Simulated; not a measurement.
Input (B2PLYP/def2-TZVPD):

Input:
```yaml
crystal:
  periodic: [false, false, false]
  atoms:
    - {symbol: Ge, position_ang: [0.00178174, -0.00229427, 0.34278814]}
    - {symbol: F, position_ang: [0.71184924, 1.29400621, -0.60448421]}
    - {symbol: F, position_ang: [-0.71818432, -1.28584881, -0.61431806]}
basis:
  gaussian:
    orbitals: def2-TZVPD
hamiltonian:
  xc: {name: B2PLYP}
magnetization: {spin_polarized: true, initial_magnetization: 2}
correlation: {electrons: outside_noble_gas}
```

End of the output:

```
WARN dft: RAYON_NUM_THREADS=1 ignored (pool sized by the plan → 1); use --threads N
Functional definition: B2PLYP
integrals: 0.14 GiB planned
860 factors; integrals over basis functions are off by at most 7.8e-4 eV
mean field: 0.80 GiB planned
mean field evaluation 1: about -61930.9908 eV, gradient 3.0e1 eV
mean field evaluation 2: about -61931.0453 eV, gradient 3.0e1 eV
mean field evaluation 4: about -61934.0538 eV, gradient 1.5e0 eV
mean field evaluation 8: about -61934.0976 eV, gradient 1.2e-1 eV
mean field evaluation 16: about -61934.0978 eV, gradient 3.0e-4 eV
mean field -61934.09781348 eV, -2276.0361142061 hartree, gradient 3.0e-6 eV, S^2 2.006294; 0 other end points of the search recorded, 0 dependent functions left out
16 core orbitals not correlated
reference -61934.09795522 eV, -2276.0361194151 hartree; 10, 8 occupied and 108, 110 virtual orbitals, 860 factors
second order -19.09325160 eV of doubles, -0.00000000 eV of singles
Total energy: -61939.25313316 eV, -2276.2255687098 hartree
```
